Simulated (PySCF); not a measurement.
**Polarisability and C₆ of Po+ (polonium, charge +1)**

[Xe] 4f14 5d10 6s2 6p3, high-spin 4S determinant. Computed with PySCF 2.14 in aug-cc-pVQZ-PP with one added diffuse shell each of s, p, d, f, g type with ECP60MDF (8s8p6d4f3g, 117 functions), with scalar relativity through the core potential. Coupled (time-dependent) response in atomic units; α is the mean over directions.

| method | mean α (bohr³) | C₆ (like pair) | S(−4) |
| --- | --- | --- | --- |
| wB97M-V | 25.20 | 238.5 | 135.3 |

S(−4) is the Cauchy moment in α(ω) = α(0) + S(−4) ω² + …

α(iu) at wB97M-V:

| u (hartree) | α(iu) (bohr³) |
| --- | --- |
| 0 | 25.20 |
| 0.0500 | 24.87 |
| 0.100 | 23.94 |
| 0.200 | 20.95 |
| 0.300 | 17.57 |
| 0.500 | 12.11 |
| 0.750 | 8.042 |
| 1.00 | 5.780 |
| 1.50 | 3.520 |
| 2.00 | 2.432 |
| 3.00 | 1.387 |
| 5.00 | 0.6222 |

For an ion, C₆ is the dispersion term alone; charge-induced terms of lower order in 1/R come first.

Energies and moments cover only the electrons outside the core potential. Spin-orbit coupling, which splits the p, d and f shells strongly at this Z, is absent. Spin-orbit coupling is strong in this species (close to jj coupling), so the high-spin LS determinant is a model state, not a physical level.
